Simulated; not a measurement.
C11H13OTi⁻, that is TiCp2(OMe) with one electron more. Charge -1, multiplicity 3. Geometry r2SCAN-D4/def2-SVP; atoms count from 1.

Cartesian coordinates in Å:
```
Ti 0.1580 0.1196 -0.0990
C 0.0904 -2.2439 -0.5409
C 1.4510 -1.9310 -0.2799
C 1.9228 -1.0378 -1.2755
C 0.8363 -0.7850 -2.1716
C -0.2928 -1.5297 -1.7196
H -0.5431 -2.9074 0.0500
H 2.0089 -2.2377 0.6056
H 2.9262 -0.6142 -1.3380
H 0.8684 -0.1447 -3.0548
H -1.2726 -1.5619 -2.1992
C -0.7602 2.1005 0.9685
C -1.8449 1.2919 0.5375
C -1.7754 1.2100 -0.8890
C -0.6490 1.9706 -1.3207
C -0.0191 2.5277 -0.1631
H -0.4765 2.2719 2.0074
H -2.5925 0.8215 1.1782
H -2.4717 0.6734 -1.5356
H -0.3324 2.1139 -2.3552
H 0.8732 3.1552 -0.1494
O 0.9665 -0.0009 1.7108
C 0.3752 -0.6540 2.7469
H 0.2125 -1.7550 2.5698
H -0.6413 -0.2564 3.0270
H 0.9819 -0.5967 3.6899
```

Single mean-field runs in def2-TZVP are fitted with def2-universal-jkfit. The highest occupied level of the relaxed charge -1 triplet lies above zero (up to 0.77 eV). Energy differences put its binding near zero (0.04 eV; each at its own geometry, against the charge 0 doublet, at PBE0-D4/def2-TZVP), which leaves it undecided.

(1) Estimate the Mulliken populations from the PBE0/def2-TZVP orbitals of the program.

(2) Where does the spin sit?

(3) And the Mayer bond orders between heavy atoms (over 0.3)?

Answers

(1) 
| atom | charge (e) | spin (α − β) | d electrons |
| --- | --- | --- | --- |
| Ti1 | 0.72 | 1.87 | 2.75 |
| C2 | -0.22 | 0.06 | – |
| C3 | -0.17 | -0.03 | – |
| C4 | -0.19 | 0.06 | – |
| C5 | -0.23 | 0.00 | – |
| C6 | -0.21 | 0.00 | – |
| H7 | 0.09 | -0.01 | – |
| H8 | 0.10 | 0.00 | – |
| H9 | 0.08 | -0.01 | – |
| H10 | 0.08 | 0.00 | – |
| H11 | 0.08 | 0.00 | – |
| C12 | -0.17 | -0.03 | – |
| C13 | -0.21 | 0.05 | – |
| C14 | -0.21 | 0.00 | – |
| C15 | -0.23 | 0.00 | – |
| C16 | -0.19 | 0.06 | – |
| H17 | 0.10 | 0.00 | – |
| H18 | 0.09 | -0.01 | – |
| H19 | 0.08 | 0.00 | – |
| H20 | 0.08 | 0.00 | – |
| H21 | 0.08 | -0.01 | – |
| O22 | -0.57 | -0.02 | – |
| C23 | -0.11 | -0.01 | – |
| H24 | 0.04 | 0.00 | – |
| H25 | 0.04 | 0.00 | – |
| H26 | 0.04 | 0.00 | – |
Mulliken values depend strongly on the basis.

(2) Summed by element: Ti 1.87, C 0.16, H -0.01, O -0.02, of 2 unpaired in all. Largest on single atoms: Ti1 1.87, C16 0.06, C4 0.06.

(3) Ti1–O22 0.73 (1.99 Å); C2–C3 1.35 (1.42 Å); C2–C6 1.28 (1.43 Å); C3–C4 1.38 (1.42 Å); C4–C5 1.28 (1.43 Å); C5–C6 1.30 (1.43 Å); C12–C13 1.35 (1.42 Å); C12–C16 1.38 (1.42 Å); C13–C14 1.28 (1.43 Å); C14–C15 1.30 (1.43 Å); C15–C16 1.28 (1.43 Å); O22–C23 1.11 (1.36 Å).
